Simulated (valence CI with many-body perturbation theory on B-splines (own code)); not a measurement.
## Cn¹⁰⁷⁺: calculated level list

Computed by relativistic CI+MBPT: three valence electrons over a frozen Dirac-Fock core [He], radial functions for each j: 11 s, 11 p, 10 d, 8 f, 5 g, 2 h, with the one-electron correlation potential Σ1, the two-electron term Σ2, the three-electron term Σ3, Breit, model QED; selected CI, second order for the rest, scaled by the run's own slope (own B-spline code, finite nucleus).

The last digits are not significant, and no measured levels were compared; by estimate large intervals hold to a few tenths of a per cent, small ones and those within an open d or f shell to about a per cent. The start configuration was taken from a lighter ion of the sequence.

Levels 136 to 180 of 209, with energies above the lowest level, (2s^2 2p1/2) J=1/2. "Leading %" is the weight of the configuration and term that name the level; weights of strongly mixed levels are sums over their largest components and can fall short. In the jj column 3d3/2^4 stands for four electrons in 3d with j = 3/2. Lifetimes count E1, E2, E3, M1 and M2 decay at the calculated energies, and are blank where another channel may lead or the interval is too uncertain; long ones can be off by a factor of two.

```csv
No.,Configuration,Term,J,E (eV),Leading %,Leading jj,Second component,Lifetime
136,2s2 5f,2F°,7/2,46898,98,2s^2 5f7/2 (98 %),,1.02 fs
137,2p2 3d,2G,7/2,46899,57,2p1/2 2p3/2 3d3/2 (93 %),23 % 2p2 3d 2F,652 as
138,2s2 5g,2G,7/2,46900,92,2s^2 5g7/2 (92 %),,1.48 fs
139,2p2 3p,2P°,1/2,46909,87,2p1/2 2p3/2 3p3/2 (99 %),9 % 2p2 3p 4D°,440 as
140,2p2 3d,4D,1/2,46913,72,2p1/2 2p3/2 3d3/2 (100 %),17 % 2p2 3d 2P,237 as
141,2p2 3d,2D,5/2,46920,39,2p1/2 2p3/2 3d3/2 (99 %),25 % 2p2 3d 2F,71.0 as
142,2p2 3d,2D,3/2,46927,48,2p1/2 2p3/2 3d3/2 (99 %),19 % 2p2 3d 2P,74.5 as
143,2s 2p 5p,4P,3/2,46931,29,2s 2p1/2 5p3/2 (99 %),27 % 2s 2p 5p 4D,1.89 fs
144,2s2 5g,2G,9/2,46940,98,2s^2 5g9/2 (98 %),,1.68 fs
145,2s 2p 5d,4F°,3/2,46944,54,2s 2p1/2 5d3/2 (100 %),16 % 2s 2p 5d 2D°,692 as
146,2p2 3d,2P,1/2,46949,40,2p1/2 2p3/2 3d3/2 (100 %),27 % 2p2 3d 2S,74.9 as
147,2s 2p 5p,2D,5/2,46969,44,2s 2p1/2 5p3/2 (100 %),39 % 2s 2p 5p 4D,4.79 fs
148,2s 2p 5p,2D,3/2,46969,38,2s 2p1/2 5p3/2 (100 %),27 % 2s 2p 5p 2P,1.64 fs
149,2s 2p 5p,2P,1/2,46970,44,2s 2p1/2 5p3/2 (99 %),22 % 2s 2p 5p 2S,1.21 fs
150,2s 2p 5d,2F°,5/2,46981,40,2s 2p1/2 5d3/2 (100 %),35 % 2s 2p 5d 4F°,1.30 fs
151,2s 2p 5d,2D°,3/2,46984,29,2s 2p1/2 5d3/2 (100 %),21 % 2s 2p 5d 2P°,397 as
152,2s 2p 5d,4D°,1/2,46985,50,2s 2p1/2 5d3/2 (100 %),44 % 2s 2p 5d 2P°,325 as
153,2s 2p 5d,4D°,5/2,47098,27,2s 2p1/2 5d5/2 (100 %),23 % 2s 2p 5d 2F°,466 as
154,2s 2p 5f,4G,5/2,47105,44,2s 2p1/2 5f5/2 (99 %),18 % 2s 2p 5f 4F,811 as
155,2s 2p 3d,4F°,9/2,47115,100,2s 2p3/2 3d5/2 (100 %),,72.7 fs
156,2s 2p 5d,2F°,7/2,47136,43,2s 2p1/2 5d5/2 (98 %),33 % 2s 2p 5d 4F°,438 as
157,2s 2p 5d,2F°,5/2,47138,33,2s 2p1/2 5d5/2 (100 %),30 % 2s 2p 5d 2D°,469 as
158,2s 2p 5d,2P°,3/2,47138,40,2s 2p1/2 5d5/2 (100 %),28 % 2s 2p 5d 2D°,484 as
159,2s 2p 5f,2G,7/2,47143,41,2s 2p1/2 5f5/2 (99 %),31 % 2s 2p 5f 4G,841 as
160,2s 2p 5f,2F,5/2,47143,31,2s 2p1/2 5f5/2 (100 %),30 % 2s 2p 5f 4G,821 as
161,2s 2p 5f,4F,3/2,47144,45,2s 2p1/2 5f5/2 (100 %),44 % 2s 2p 5f 2D,856 as
162,2s 2p 3d,2D°,5/2,47158,41,2s 2p3/2 3d5/2 (100 %),33 % 2s 2p 3d 4P°,125 as
163,2s 2p 3d,4D°,7/2,47162,56,2s 2p3/2 3d5/2 (98 %),33 % 2s 2p 3d 2F°,85.4 as
164,2s 2p 5f,4F,7/2,47174,25,2s 2p1/2 5f7/2 (100 %),25 % 2s 2p 5f 4D,994 as
165,2s 2p 5g,4H°,7/2,47174,41,2s 2p1/2 5g7/2 (100 %),19 % 2s 2p 5g 4G°,1.57 fs
166,2s 2p 3d,2D°,3/2,47180,39,2s 2p3/2 3d5/2 (100 %),33 % 2s 2p 3d 2P°,129 as
167,2s 2p 5f,2G,9/2,47211,44,2s 2p1/2 5f7/2 (100 %),31 % 2s 2p 5f 4G,1.01 fs
168,2s 2p 5f,2F,7/2,47212,31,2s 2p1/2 5f7/2 (100 %),30 % 2s 2p 5f 4D,991 as
169,2s 2p 5g,2H°,9/2,47213,43,2s 2p1/2 5g7/2 (100 %),30 % 2s 2p 5g 4H°,1.62 fs
170,2s 2p 5g,4H°,7/2,47213,32,2s 2p1/2 5g7/2 (100 %),32 % 2s 2p 5g 2G°,1.62 fs
171,2s 2p 5g,2F°,5/2,47213,44,2s 2p1/2 5g7/2 (100 %),42 % 2s 2p 5g 4G°,1.62 fs
172,2s 2p 5f,2D,5/2,47213,42,2s 2p1/2 5f7/2 (100 %),26 % 2s 2p 5f 2F,972 as
173,2s 2p 3d,2P°,1/2,47213,81,2s 2p3/2 3d5/2 (100 %),10 % 2s 2p 3d 4D°,102 as
174,2s 2p 5g,4F°,9/2,47215,26,2s 2p1/2 5g9/2 (100 %),25 % 2s 2p 5g 2H°,1.68 fs
175,2s 2p 5g,2H°,11/2,47253,44,2s 2p1/2 5g9/2 (100 %),29 % 2s 2p 5g 4H°,1.68 fs
176,2s 2p 5g,2F°,7/2,47253,43,2s 2p1/2 5g9/2 (100 %),25 % 2s 2p 5g 2G°,1.66 fs
177,2s 2p 5g,4F°,9/2,47253,32,2s 2p1/2 5g9/2 (100 %),32 % 2s 2p 5g 2G°,1.68 fs
178,2s 2p 3d,2F°,7/2,47307,72,2s 2p3/2 3d5/2 (100 %),15 % 2s 2p 3d 4F°,252 as
179,2s 2p 3d,2D°,5/2,47331,62,2s 2p3/2 3d5/2 (100 %),17 % 2s 2p 3d 2F°,72.8 as
180,2s 2p 3d,2P°,3/2,47340,68,2s 2p3/2 3d5/2 (100 %),9 % 2s 2p 3d 2D°,102 as
```

Where two levels of one J and parity lie close, their mixing, g and order are uncertain.

The calculation behind this needed 1.7 min of wall time on one thread of Arm Neoverse V1. The host was shared with other jobs, which can slow a run.
